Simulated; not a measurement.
Species: Ce11+. Configuration: [Kr] 4d10 5s1 (the NIST ground configuration).

All-electron calculation, scalar-relativistic Kohn-Sham, BLYP, spin-polarised, spherical densities, finite nucleus; open shells are filled with parallel spins first (spin-orbit coupling, left out, can overturn this in heavy ions); Fermi nuclear charge, rms radius 4.8771 fm. Program: a radial shooting solver on a logarithmic mesh with Libxc functionals.

Energy parts (eV):
| part | energy |
|---|---|
| total | -240254.58 |
| kinetic | 254681.30 |
| electron-nucleus | -573622.23 |
| Hartree | 84244.66 |
| exchange-correlation | -5558.32 |

Orbitals (lengths in bohr, moments of r in powers of bohr; r(90%) holds 90 % of the orbital's charge):
orbital,occ.,eigenvalue (eV),<r^2>,r(90%),<r^4>
1s up,1,-40450.23,0.0008208,0.0443,1.775e-06
1s down,1,-40450.09,0.0008208,0.0443,1.775e-06
2s up,1,-6624.761,0.01306,0.163,0.0002929
2s down,1,-6624.680,0.01306,0.163,0.0002929
2p up,3,-5952.489,0.01041,0.150,0.0002144
2p down,3,-5952.405,0.01041,0.150,0.0002144
3s up,1,-1563.745,0.08864,0.409,0.01188
3s down,1,-1563.627,0.08863,0.409,0.01188
3p up,3,-1349.872,0.08862,0.414,0.01240
3p down,3,-1349.751,0.08862,0.414,0.01240
3d up,5,-1045.899,0.07565,0.396,0.01028
3d down,5,-1045.787,0.07565,0.396,0.01028
4s up,1,-450.6202,0.4493,0.905,0.2910
4s down,1,-450.3451,0.4488,0.904,0.2901
4p up,3,-379.9955,0.5023,0.964,0.3720
4p down,3,-379.6802,0.5013,0.963,0.3700
4d up,5,-277.9036,0.5984,1.07,0.5602
4d down,5,-277.4729,0.5957,1.07,0.5544
5s up,1,-186.0633,1.912,1.83,4.997
5s down,0,-184.5369,1.922,1.84,5.063
4f up,0,-167.2231,0.8249,1.32,1.236
4f down,0,-166.5533,0.8165,1.31,1.214
5p up,0,-162.8232,2.224,1.98,6.799
5p down,0,-161.4181,2.245,2.00,6.941
5d up,0,-129.0780,2.883,2.27,11.58
5d down,0,-128.0450,2.928,2.29,11.93
6s up,0,-102.7879,5.688,3.12,43.04

The highest occupied level is 5s up at -186.06 eV. Summed over all electrons, <r^2> = 13.35 bohr^2, which gives a Langevin (diamagnetic) susceptibility term of -10.6 x 10^-6 cm^3/mol. The spin density at the nucleus is 258.4 e/bohr^3 (1s 0.9, 2s 0.3, 3s 0.0, 4s -0.4, 5s 257.5). Spin moment in Bohr magnetons: 1. For comparison, the ionisation energy in NIST's Atomic Spectra Database is 192.2 eV (semi-empirical). In exact Kohn-Sham theory the highest level is minus the ionisation energy, but local and semilocal functionals leave it too shallow, through self-interaction and a potential that decays too fast; potentials with the right tail come closer.

Time and hardware: the run behind this took 0.2 s on one thread of AMD EPYC 7R43. The host was shared with other jobs, which can slow a run.
